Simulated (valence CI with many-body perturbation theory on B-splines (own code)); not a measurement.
# Valence orbitals of Og77+

Calculated by relativistic CI+MBPT: five valence electrons over a frozen Dirac-Fock core [Kr], a basis of 7 s, 7 p, 8 d, 6 f, 4 g, 1 h functions for each j, with the one-electron correlation potential Σ1, the two-electron term Σ2, the three-electron term Σ3, Breit, model QED; selected CI, second order for the rest, scaled by the run's own slope (own B-spline code, finite nucleus).

No measured spectrum was set against this ion. As an estimate, large intervals hold to a few tenths of a per cent, small ones and those within an open d or f shell to about a per cent. Excitations out of the core, of the other parity, are not computed and may begin above about 277 eV (a cautious bound); beyond it only levels of the ground parity were kept, without lifetimes. The start configuration was taken from a lighter ion of the sequence.

These are the spectroscopic orbitals of the CI (the correlating ones are not listed), shaped by the core and the other valence electrons. h is the expectation value of the core's Dirac-Fock operator, without the valence repulsion; Σ1 is computed up to l = 3 at one energy for each symmetry, that of its lowest orbital but kept below the first core excitation, so for empty shells it is not the orbital's own correlation shift; Breit and QED include the response of the core.

```csv
Orbital,h (hartree),Σ1 (cm⁻¹),Breit (cm⁻¹),QED (cm⁻¹),⟨r⟩ (bohr)
5s1/2,-185.79,-14866,48355,30393,0.3395
6s1/2,-121.68,-5955,25071,16306,0.5188
7s1/2,-85.882,-3130,14431,9676,0.7371
5p1/2,-181.49,-16723,73140,8116,0.3362
6p1/2,-119.33,-6886,38924,4409,0.5178
7p1/2,-84.466,-3651,22121,2633,0.7384
5p3/2,-159.95,-10461,27623,8196,0.3850
6p3/2,-107.68,-4756,15483,4659,0.5760
7p3/2,-77.444,-2648,11403,2860,0.8071
4d3/2,-250.95,-27781,62932,-2392,0.2143
5d3/2,-153.56,-13596,28407,-664,0.3744
6d3/2,-104.13,-6444,15674,-304,0.5719
4d5/2,-243.06,-24296,40157,637,0.2230
5d5/2,-149.81,-13050,18757,652,0.3849
6d5/2,-102.05,-6102,10564,411,0.5845
4f5/2,-228.81,-50988,27434,-4207,0.1975
5f5/2,-143.45,-13462,12088,-1668,0.3651
4f7/2,-226.22,-39372,12819,-2424,0.2014
5f7/2,-142.18,-12136,5730,-856,0.3694
5g7/2,-137.38,,1323,-869,0.3339
5g9/2,-136.84,,-602,-481,0.3363
```

Among the shells of the start configuration 4d5, Σ1 is largest in size for 4d3/2, where it is 0.050 % of h.

Lowest root of each symmetry, sizes in configuration state functions:

| J | Parity | Roots | Reference | Variational | Second order | Change by selected CI (cm⁻¹) | Change by second order (cm⁻¹) |
| --- | --- | --- | --- | --- | --- | --- | --- |
| 1/2 | even | 4 | 77 | 20306 | 182363 | -13708 | -22 |
| 3/2 | even | 6 | 141 | 25978 | 359347 | -11955 | -47 |
| 5/2 | even | 8 | 183 | 26035 | 486254 | -12267 | -91 |
| 7/2 | even | 6 | 192 | 24844 | 456061 | -11646 | -158 |
| 9/2 | even | 5 | 181 | 25211 | 450142 | -12333 | -173 |
| 11/2 | even | 3 | 150 | 25726 | 400696 | -11742 | -57 |
| 13/2 | even | 1 | 112 | 19265 | 323837 | -11363 | -26 |
| 1/2 | odd | 1 | 27 | 20704 | 187556 | -21291 | -32 |
| 3/2 | odd | 1 | 48 | 27165 | 236668 | -19262 | -44 |
| 5/2 | odd | 2 | 61 | 27658 | 375311 | -22769 | -25 |
| 7/2 | odd | 2 | 63 | 29483 | 415959 | -25462 | -52 |
| 9/2 | odd | 1 | 54 | 27184 | 344860 | -22233 | -99 |
| 11/2 | odd | 1 | 42 | 27464 | 301100 | -21047 | -61 |
| 13/2 | odd | 1 | 28 | 25543 | 239410 | -20735 | -39 |

Timing: the run behind this took 2.2 min of wall time on one thread of Intel Xeon at 2.3 GHz. The host was shared with other jobs, which can slow a run.
